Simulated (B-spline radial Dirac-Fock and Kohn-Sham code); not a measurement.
Level of theory: Dirac-Fock (average of configuration) total-energy differences with a finite nucleus, the Breit interaction including its frequency dependence, and self-energy and vacuum-polarisation corrections; a radial B-spline solver. Free atoms and ions in their tabulated ground configurations, energies from the vacuum level.

**Question.** Order these levels by binding energy, lowest first.
A. Pu⁷⁺ 3d3/2
B. Bh⁷⁺ 3d3/2
C. V⁺ 1s
D. Pu⁶⁺ 3s
E. Ru⁷⁺ 2s
F. Ir²⁺ 3s

**Answer.** F (3209.4 eV), E (3362.1 eV), A (4078.6 eV), C (5479.1 eV), B (5891.3 eV), D (6028.6 eV).

Values without a named source are computed, but for edge energies of neutral atoms, which are taken from tables.
